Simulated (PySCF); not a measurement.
**³³S chemical shifts**

- structure optimised with GFN2-xTB
- PBE0/pcSseg-1 with gauge-including orbitals
- code: PySCF 2.14
- non-relativistic Hamiltonian, equivalent nuclei averaged, no solvent model, one conformer

Shieldings were converted by a linear fit to measured shifts: ³³S (scatter 33.3 ppm rms vs sulfate, solution or neat liquid). Occasional misses reach two or three times the rms, and more in compound classes unlike the fitted ones.

(1) Give the ³³S shifts of `C=C/C(=C\C)S(=O)(=O)CC`, `CN(C)c1cpcs1`, `C=C[C@H]1CCCCS1(=O)=O`.

(2) Order these by ³³S shift, lowest first.
A. O=C(O)CSC1=C(F)C1
B. C#C[C@@H](F)C(F)(F)CS
C. C=CCCN(C)[SiH2]S
D. CC(C)(C(F)(F)F)S(C)(=O)=O

## Answers

(1) 
```csv
compound,environment,δ (ppm)
C=C/C(=C\C)S(=O)(=O)CC,sulfone sulfur,-25
CN(C)c1cpcs1,aromatic ring sulfur,-53
C=C[C@H]1CCCCS1(=O)=O,sulfone sulfur,-33
```

(2) C (-532 ppm, sulfur bonded to Si, H), B (-428 ppm, thiol sulfur), A (-288 ppm, sulfide sulfur), D (-23 ppm, sulfone sulfur).

Time and hardware: 7 timed runs behind this (PBE0/pcSseg-1 NMR shielding; inputs of 14 to 22 atoms) needed 55 s to 1.8 min of wall time each (median 62 s), on one thread of various Arm Neoverse and Intel Xeon processors (where recorded). Some hosts were shared with other jobs, which can slow a run.
